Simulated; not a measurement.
Species: the nobelium ion No3+. Configuration: [Rn] 5f13 (the NIST ground configuration).

Method: non-relativistic Kohn-Sham, LDA (Slater exchange, Perdew-Wang correlation), spin-unpolarised, spherical densities, point nucleus; relativity is left out, which matters for an element this heavy; computed with a radial shooting solver on a logarithmic mesh with Libxc functionals.

Energy parts (hartree):
total: -32781.2583
kinetic: 32773.1690
electron-nucleus: -77720.5917
Hartree: 12670.4991
exchange-correlation: -504.3348

Orbitals (lengths in bohr, moments of r in powers of bohr):
| orbital | occ. | eigenvalue (hartree) | <r^2> |
|---|---|---|---|
| 1s | 2 | -4572.471 | 0.0002933 |
| 2s | 2 | -810.5183 | 0.004468 |
| 2p | 6 | -787.1429 | 0.003270 |
| 3s | 2 | -211.7523 | 0.02650 |
| 3p | 6 | -200.0082 | 0.02404 |
| 3d | 10 | -177.9898 | 0.01801 |
| 4s | 2 | -56.79871 | 0.1149 |
| 4p | 6 | -51.17157 | 0.1141 |
| 4d | 10 | -40.60303 | 0.1103 |
| 4f | 14 | -25.78450 | 0.09758 |
| 5s | 2 | -13.15586 | 0.4601 |
| 5p | 6 | -10.82936 | 0.4931 |
| 5d | 10 | -6.67392 | 0.5866 |
| 6s | 2 | -2.51275 | 2.334 |
| 6p | 6 | -1.85979 | 2.911 |
| 5f | 13 | -1.69497 | 1.056 |
| 6d | 0 | -0.92501 | 5.447 |
| 7s | 0 | -0.76970 | 11.93 |

The highest occupied level is 5f at -46.122 eV. Virial ratio -V/T = 2.00025. Summed over all electrons, <r^2> = 49.40 bohr^2, which gives a Langevin (diamagnetic) susceptibility term of -39.1 x 10^-6 cm^3/mol. For comparison, the ionisation energy in NIST's Atomic Spectra Database is 41.5 eV (semi-empirical). In exact Kohn-Sham theory the highest level is minus the ionisation energy, but local and semilocal functionals leave it too shallow, through self-interaction and a potential that decays too fast; potentials with the right tail come closer. The density falls to 0.001 e/bohr^3 at r = 3.32 bohr.

Beside tabulated values, note that spin-unpolarised runs miss the spin-polarisation part of the exchange energy of open shells.

Cost: the calculation behind this took 0.14 s of wall time on one thread (processor not recorded).
